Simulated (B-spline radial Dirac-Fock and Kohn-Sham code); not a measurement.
## X-ray emission lines of Md⁵¹⁺

System: mendelevium as Md⁵¹⁺, [Kr] 4d10 4f4.

Level of theory: multi-electron Dirac-Fock with separately optimised hole states, Breit and Lamb-shift corrections added in first order; an atomic code on a B-spline grid. A line energy is the difference of two single-hole energies; the list is a selection of electric-dipole transitions between resolved j subshells. No correlation.

```tsv
line	energy (eV)	wavelength (Å)
Kβ2' (K-N3)	144425.2	0.085847
Kβ2'' (K-N2)	143971.4	0.086117
Kβ1 (K-M3)	140036.1	0.088537
Kβ3 (K-M2)	138568.0	0.089475
Kα1 (K-L3)	124178.7	0.099843
Kα2 (K-L2)	118094.0	0.10499
Lγ3 (L1-N3)	27288.5	0.45435
Lγ2 (L1-N2)	26834.7	0.46203
Lγ1 (L2-N4)	26641.2	0.46539
Lγ5 (L2-N1)	25676.9	0.48286
Lβ3 (L1-M3)	22899.4	0.54143
Lβ1 (L2-M4)	22595.5	0.54871
```

Values without a named source are computed, but for edge energies of neutral atoms, which are taken from tables.
